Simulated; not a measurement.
`C=N[SiH](C)[SiH3]` + `C[O][AlH][SH]` → `CO[SiH](C)[SiH3]` + `C=[N][AlH][SH]`  (redistribution)

Program: an electronic-structure code. Geometries: PBE0-D4/def2-TZVP. ΔE: electronic, gas phase. CCSD(T)/CBS adds triple-zeta CCSD(T) − MP2 to the extrapolated MP2 energy (def2 sets, frozen cores). Functionals use def2-TZVPP. B3LYP here is the variant with VWN-RPA as its local correlation; programs differ in this. One conformer a species, not always the lowest.

```csv
level,ΔE (kJ/mol)
B3LYP-D4,7.8
ωB97X-V,7.7
ωB97M-V,8.1
PBE,8.6
r2SCAN,7.4
HF/def2-TZVPP,2.0
CCSD(T)/def2-TZVPP,9.6
HF/CBS(def2),2.3
```

Question: What does CCSD(T)/CBS give? (An estimate is asked.)

Answer: Computed: +9.5 kJ/mol. The listed levels differ from it by -1.7, -1.8, -1.4, -0.9, -2.1, -7.5, 0.1, -7.2 kJ/mol.

Largest T1 diagnostic among the species: 0.013.

In def2-TZVPP, CCSD(T) changes the Hartree–Fock value by +7.5 kJ/mol (the triples alone add +1.4 kJ/mol) and MP2 changes it by +8.9 kJ/mol.

CCSD(T)/CBS has its own doubt, a few kJ/mol and more with outer-core shells, so smaller differences from it don't rank the levels.

Wall times of runs on species here: PBE0-D4/def2-TZVP vibrational analysis (2 runs), 54 to 87 s each. They ran on 2 threads of AMD EPYC 7B13 (where recorded). Some shared hosts; development build.
